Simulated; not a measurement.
Results of a calculation; reference values are marked as such.
Species: the niobium ion Nb+. Configuration: [Kr] 4d3 5s1 (not the ground configuration). Code: a radial shooting solver on a logarithmic mesh with Libxc functionals. Model: Dirac Kohn-Sham, exchange-only PBE, spin-unpolarised, spherical densities, finite nucleus; open shells are shared between the two j in proportion to 2j + 1; Fermi nuclear charge, rms radius 4.324 fm.

Unscreened Slater integrals over Kohn-Sham orbitals (hartree). Large and small components are both included.

F0(5s1/2,5s1/2): 0.27017
F0(5s1/2,4d5/2): 0.31937
G2(5s1/2,4d5/2): 0.077861
F0(5s1/2,4d3/2): 0.32007
G2(5s1/2,4d3/2): 0.076407
F0(5s1/2,4p3/2): 0.34018
G1(5s1/2,4p3/2): 0.023900
F0(4d5/2,4d5/2): 0.46056
F2(4d5/2,4d5/2): 0.22486
F4(4d5/2,4d5/2): 0.14468
F0(4d5/2,4d3/2): 0.46296
F2(4d5/2,4d3/2): 0.22608
G2(4d5/2,4d3/2): 0.22603
G4(4d5/2,4d3/2): 0.14546
F0(4d5/2,4p3/2): 0.54427
F2(4d5/2,4p3/2): 0.25367
G1(4d5/2,4p3/2): 0.30880
G3(4d5/2,4p3/2): 0.18652
F0(4d3/2,4d3/2): 0.46540
F2(4d3/2,4d3/2): 0.22735
F0(4d3/2,4p3/2): 0.54815
F2(4d3/2,4p3/2): 0.25670
G1(4d3/2,4p3/2): 0.31364
G3(4d3/2,4p3/2): 0.18949
F0(4p3/2,4p3/2): 0.69062
F2(4p3/2,4p3/2): 0.36235

The calculation behind this took 0.11 s of wall time on one thread (processor not recorded).
